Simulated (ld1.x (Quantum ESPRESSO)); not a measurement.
Pseudopotential generation for Os: ultrasoft, revPBE, non-relativistic.

Os, ultrasoft, made with ld1.x (Quantum ESPRESSO) 7.5 (revPBE, non-relativistic). Core [Kr] 4d10 4f14, reference 5s2 5p6 5d6 6s1.75 6p0.25. Waves: 5s (bound): rcut 1.40, rcutus 1.75 bohr; 6s (bound): rcut 1.40, rcutus 1.75 bohr; 5p (bound): rcut 1.80, rcutus 1.90 bohr; 6p (bound): rcut 1.80, rcutus 1.90 bohr; 5d (bound): rcut 1.05, rcutus 1.35 bohr; 5d channel at 0.45 Ry: rcut 1.05, rcutus 1.35 bohr. Local part: all-electron potential smoothed inside 1.20 bohr (lloc = -1). Core correction: a·sin(br)/r model core inside 1.35 bohr. Augmentation charge: PSQ, inside the norm-conserving radii.

Problem. Does the potential have ghost states?

Solution. Ghost state, extra bound levels that the all-electron valence spectrum of the same l lacks: s at -359.8 eV (p not tested). A true bound ghost makes a file unfit for plane-wave use.

Problem. Is the overlap operator S = 1 + Σ q|β⟩⟨β| positive definite (Bessel basis up to 400 Ry)?

Solution. No: its lowest eigenvalue is -0.111, in the p channel, so the generalised eigenproblem breaks down once the basis is large enough.

Its largest configuration-test error is -111 meV (5s1 5p6 5d6 6s2 6p0). 1 of 7 tests not solved or not reliable. Not counted: 5s2 5p6 5d7 6s0 6p0 (pseudo-atom not self-consistent, printed error +539 meV).

Its overlap operator is not positive definite in a basis up to 400 Ry (lowest eigenvalue p -0.11), so the file is unfit for use: the generalised eigenproblem breaks down once the basis is large enough, and its test numbers describe a broken file.

Cost: the calculation behind this took 2.6 s on one thread (processor not recorded).
